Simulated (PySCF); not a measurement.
Input of a run (PBE0-D3(BJ)/def2-SVP geometry optimisation, gas phase (PySCF 2.14.0)), started from GFN2-xTB:
```
{"job": {"xc": "PBE0", "basis": "def2-SVP", "d3": "d3bj", "grid": 1, "kind": "geom"}, "charge": 0, "multiplicity": 1}
F      1.131537     1.384442     1.078421
C      1.322228     0.517180     0.074413
C      0.371807    -0.302131    -0.341263
C     -0.999615    -0.336558     0.223942
Br    -2.323831     0.075736    -1.176087
H      2.325817     0.566019    -0.320328
H      0.588156    -0.974433    -1.156888
H     -1.138540     0.405875     1.007544
H     -1.263999    -1.330137     0.585067
```

Output (energies in Eh, forces in Eh/bohr):
```
step   0  E = -2789.69261346  max force = 0.013598
step   1  E = -2789.69337387  max force = 0.002850
step   2  E = -2789.69340429  max force = 0.001431
step   3  E = -2789.69340140  max force = 0.001477
step   4  E = -2789.69342154  max force = 0.000243
step   5  E = -2789.69342286  max force = 0.000134
optimisation converged
```

Question: Summarise the run.

Answer: The energy falls by 0.022 eV over 6 energy and gradient evaluations, the largest force component goes from 0.0136 to 1.3e-04 Eh/bohr, and the atoms move by 0.092 Å rms after alignment. Among the bonds, C2–H6 and C3–H7 change most and about equally (+0.014 Å). Bonds longer at the end by more than 0.005 Å: 5 of 8; shorter: 2. The energy rose by more than 1e-6 Eh at step 3. The first step brought 94 % of the lowering.

Question: What are the final bond lengths?

Answer: F1–C2 1.329 Å, C2=C3 1.332 Å, C3–C4 1.480 Å, C4–Br5 1.963 Å, C2–H6 1.094 Å, C3–H7 1.093 Å, C4–H8 1.096 Å, C4–H9 1.097 Å. Numbering counts from 1 in the input's order; the species is `F/C=C\CBr`.

The run used 108 basis functions and 38 SCF cycles in all. Hardware: one thread of an x86-64 server (shared host). Cost: 34 s wall.

No frequency check. One conformer, not necessarily the lowest.

Conformer computed: `[F:1]/[CH:2]=[CH:3]\[CH2:4][Br:5]`: C2–C3–C4–Br5 111°.
